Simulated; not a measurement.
Ni(3-Meacac)2 (C12H18NiO4). Total charge 0; triplet. Geometry PBE-D4/def2-SVP, basis def2-TZVP.

```tsv
run	HOMO (eV)	LUMO (eV)
A	-4.39	-3.14
B	-6.30	-1.08
C	-4.87	-2.70
D	-6.16	-1.18
E	-8.26	0.95
```

Single mean-field runs in def2-TZVP are fitted with def2-universal-jkfit. The order of the spin states hangs on the level: the singlet lies 0.09 eV below the triplet at PBE0-D4/def2-TZVP, but 0.23 eV above it at r2SCAN0-D4/def2-TZVP.

HOMO and LUMO are taken over both spins.

Question: The runs used PBE, PBE0, r2SCAN, r2SCAN0, ωB97M-V. Estimate which is which.

Answer: A PBE (0 % exact exchange); B r2SCAN0 (25 % exact exchange); C r2SCAN (0 % exact exchange); D PBE0 (25 % exact exchange); E ωB97M-V (range-separated). Exact exchange lowers occupied and raises empty levels; among semilocal functionals meta-GGAs tend to open the gap a little, and such runs are hard to tell apart. The gap grows from 1.25 eV (PBE) to 9.21 eV (ωB97M-V).

Timing: 5 timed runs behind this (inputs of 35 atoms) needed 5.5 to 19 s of wall time each (median 13 s), on one NVIDIA H100 GPU, with 2 threads of AMD EPYC 7R13. The hosts and some GPUs were shared, so the times are rough. The program was a development build.
